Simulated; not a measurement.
A set of 12 reactions (atomization), with CCSD(T)/CBS values in kJ/mol:

| reaction | ΔE |
| --- | --- |
| `OC(O)I` → C• + 3 H• + I• + 2 O• | 2423.8 |
| `B[SiH2]N` → B• + 6 H• + N• + Si• | 2849.6 |
| `C=CCC` → 4 C• + 8 H• | 4828.2 |
| `F[C]1=[CH][GeH]1[SiH3]` → 2 C• + F• + Ge• + 5 H• + Si• | 3358.5 |
| `COB(N)OC` → B• + 2 C• + 8 H• + N• + 2 O• | 5663.3 |
| `[CH3][Ge]([OH])([F])[F]` → C• + 2 F• + Ge• + 4 H• + O• | 3432.1 |
| `C#C[Se][SiH3]` → 2 C• + 4 H• + Se• + Si• | 2808.5 |
| `CSC=S` → 2 C• + 4 H• + 2 S• | 2873.6 |
| `BN([SiH3])[SiH2]F` → B• + F• + 7 H• + N• + 2 Si• | 4201.5 |
| `CCC` → 3 C• + 8 H• | 4213.1 |
| `[CH3][GeH2][CH]=O` → 2 C• + Ge• + 6 H• + O• | 3578.1 |
| `O[SiH2]C(F)Cl` → C• + Cl• + F• + 4 H• + O• + Si• | 3137.0 |

Computed with an electronic-structure code on PBE0-D4/def2-TZVP structures; ΔE is electronic, products minus reactants. CCSD(T)/CBS adds triple-zeta CCSD(T) − MP2 to the extrapolated MP2 energy (def2 sets, frozen cores). This one scheme is used for every species, atoms too. DFT in def2-TZVPP. B3LYP here is the variant with VWN-RPA as its local correlation; programs differ in this. No spin–orbit coupling; open shells (•) take unrestricted orbitals. Spin–orbit coupling would lower the free atoms: a little for B, C, Cl, F, O, S, Si; clearly for Ge, Se; strongly for I. def2 core potentials past Kr. Bonds to Ge, I, Se are less sure, by a few kJ/mol each and by 10 to 20 or more in all where they break to atoms, as the def2 sets lack core-valence functions. Scalar relativity is left out up to krypton. Each species was taken in one conformer, which may not be the lowest.

(1) Give the mean, mean absolute and largest difference (level minus CCSD(T)/CBS, kJ/mol) for: PBE-D4, r2SCAN-D4, PBE0-D4, B3LYP-D4, ωB97M-V, PBE0, SCS-MP2/def2-TZVPP, CCSD/def2-TZVPP, CCSD(T)/def2-TZVPP, HF/def2-QZVPP, MP2/def2-QZVPP, SCS-MP2/def2-QZVPP, HF/CBS(def2), CCSD/CBS(def2). (An estimate is asked.)

The largest T1 diagnostic in the set is 0.016, for `CSC=S` (customary mark 0.02).

CCSD(T)/CBS is a level of theory with its own doubt, and the functionals carry their triple-zeta basis error, so these figures describe this set and don't rank the functionals.

## Answers

(1) The program gave:
```csv
level,mean,mean absolute,largest
PBE-D4,61.2,63.6,132.6
r2SCAN-D4,4.8,9.9,33.1
PBE0-D4,-5.6,23.4,-54.5
B3LYP-D4,-6.7,19.1,-53.8
ωB97M-V,2.5,15.2,31.2
PBE0,-21.0,28.7,-75.2
SCS-MP2/def2-TZVPP,-51.0,51.0,-65.0
CCSD/def2-TZVPP,-146.9,146.9,-224.3
CCSD(T)/def2-TZVPP,-92.6,92.6,-145.1
HF/def2-QZVPP,-986.1,986.1,-1536.1
MP2/def2-QZVPP,18.3,26.6,65.4
SCS-MP2/def2-QZVPP,10.7,11.8,32.5
HF/CBS(def2),-985.4,985.4,-1534.8
CCSD/CBS(def2),-54.3,54.3,-79.2
```

Wall times of runs on species here (7 to 14 atoms): PBE-D4/def2-TZVPP single point (12 runs), 1.5 to 3.2 s each; B3LYP-D4/def2-TZVPP single point (12 runs), 2.3 to 6.5 s each; B97M-V/def2-TZVPP single point (8 runs), 4.5 to 11 s each; wB97M-V/def2-TZVPP single point (12 runs), 6 to 15 s each; PBE0-D4/def2-TZVP relaxation (12 runs), 12 to 76 s each; CCSD(T)/def2-TZVPP single point (12 runs), 33 s to 4.2 min each. They ran on 2 to 8 threads of various Arm Neoverse and Intel Xeon processors (where recorded). Some hosts were shared, and the program was a development build.
